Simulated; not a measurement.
# Molecular dynamics of Cl2FGeH

The input (input.yaml):

```yaml
crystal:
  periodic: [false, false, false]
  atoms:
    - { symbol: Ge, position_ang: [0.04326, 0.082576, 0.004812] }
    - { symbol: H, position_ang: [0.022204, 0.100584, 1.543546] }
    - { symbol: Cl, position_ang: [2.043143, -0.099288, -0.706111] }
    - { symbol: Cl, position_ang: [-1.099682, 1.717747, -0.701677] }
    - { symbol: F, position_ang: [-0.725596, -1.273126, -0.630103] }
basis:
  gaussian: { orbitals: def2-SVP }
hamiltonian:
  xc: pbe0
  dispersion: d4
md:
  timestep: 0.5
  n_steps: 150
  ensemble: nvt_langevin
  temperature: 500.0
  initial_velocities: maxwell_boltzmann
  seed: 156057
  friction: 0.02
```

Command:

```bash
$ dft run input.yaml --threads 1 --pin off --max-ram 2048MiB --backend cpu --events-out ev --progress --plain --runs-dir out
```

It goes on from the last frame of an earlier run, with new velocities.

Output, in part (step lines, the closing report, with atoms numbered from 0):

```
md step     0: t =     0.00 fs  T =   400.0 K  F+E_penalty+E_count = -84264.95650106 eV  E_kin = 0.258520 eV  (24 SCF iters)
[... lines left out ...]
Total energy: -84264.94310776 eV, -3096.6795423804 hartree
Atom 0 at    -0.067379     0.089192     0.027578 Å, force    -0.236228    -0.619163     0.816130 eV/Å
Atom 1 at    -0.141655    -0.035123     1.559090 Å, force     0.039223     0.061849    -0.223351 eV/Å
Atom 2 at     1.913047     0.074914    -0.688451 Å, force     0.449839    -0.276429    -0.205005 eV/Å
Atom 3 at    -0.814407     1.950555    -0.620882 Å, force    -0.488802     0.218045    -0.238359 eV/Å
Atom 4 at    -0.937441    -1.307115    -0.549998 Å, force     0.235968     0.615697    -0.149414 eV/Å
Dipole moment:     0.037195     0.103986     0.291207 e Å
```

The steps, from the saved trajectory:

```json
{"time (fs)": "0", "T (K)": "400", "potential energy less start (eV)": "0.000"}
{"time (fs)": "2.5", "T (K)": "320", "potential energy less start (eV)": "0.087"}
{"time (fs)": "5", "T (K)": "257", "potential energy less start (eV)": "0.085"}
{"time (fs)": "7.5", "T (K)": "224", "potential energy less start (eV)": "0.017"}
{"time (fs)": "10", "T (K)": "217", "potential energy less start (eV)": "0.065"}
{"time (fs)": "12.5", "T (K)": "138", "potential energy less start (eV)": "0.092"}
{"time (fs)": "15", "T (K)": "252", "potential energy less start (eV)": "0.042"}
{"time (fs)": "17.5", "T (K)": "262", "potential energy less start (eV)": "0.081"}
{"time (fs)": "20", "T (K)": "327", "potential energy less start (eV)": "0.048"}
{"time (fs)": "22.5", "T (K)": "454", "potential energy less start (eV)": "-0.007"}
{"time (fs)": "25", "T (K)": "400", "potential energy less start (eV)": "-0.001"}
{"time (fs)": "27.5", "T (K)": "504", "potential energy less start (eV)": "-0.011"}
{"time (fs)": "30", "T (K)": "579", "potential energy less start (eV)": "-0.011"}
{"time (fs)": "32.5", "T (K)": "312", "potential energy less start (eV)": "0.061"}
{"time (fs)": "35", "T (K)": "379", "potential energy less start (eV)": "0.076"}
{"time (fs)": "37.5", "T (K)": "447", "potential energy less start (eV)": "0.103"}
{"time (fs)": "40", "T (K)": "297", "potential energy less start (eV)": "0.178"}
{"time (fs)": "42.5", "T (K)": "312", "potential energy less start (eV)": "0.155"}
{"time (fs)": "45", "T (K)": "470", "potential energy less start (eV)": "0.092"}
{"time (fs)": "47.5", "T (K)": "514", "potential energy less start (eV)": "0.180"}
{"time (fs)": "50", "T (K)": "530", "potential energy less start (eV)": "0.103"}
{"time (fs)": "52.5", "T (K)": "435", "potential energy less start (eV)": "0.138"}
{"time (fs)": "55", "T (K)": "428", "potential energy less start (eV)": "0.267"}
{"time (fs)": "57.5", "T (K)": "550", "potential energy less start (eV)": "0.222"}
{"time (fs)": "60", "T (K)": "677", "potential energy less start (eV)": "0.116"}
{"time (fs)": "62.5", "T (K)": "512", "potential energy less start (eV)": "0.180"}
{"time (fs)": "65", "T (K)": "532", "potential energy less start (eV)": "0.085"}
{"time (fs)": "67.5", "T (K)": "609", "potential energy less start (eV)": "0.044"}
{"time (fs)": "70", "T (K)": "558", "potential energy less start (eV)": "0.159"}
{"time (fs)": "72.5", "T (K)": "673", "potential energy less start (eV)": "0.112"}
{"time (fs)": "75", "T (K)": "787", "potential energy less start (eV)": "0.013"}
```

All steps were run. A run of 0.075 ps of so small a system gives no equilibrium averages.

The same pairs are bonded in the first frame and the last. Pairs count as bonded within 1.25 times the sum of covalent radii (0.12 Å more for H–H).

Last frame:

```xyz
5
Properties=species:S:1:pos:R:3
Ge -0.067 0.089 0.028
H -0.142 -0.035 1.559
Cl 1.913 0.075 -0.689
Cl -0.814 1.951 -0.621
F -0.937 -1.307 -0.550
```

Run time: 8.8 min on 1 thread of Arm Neoverse V1 (shared host), peak memory 0.18 GiB.
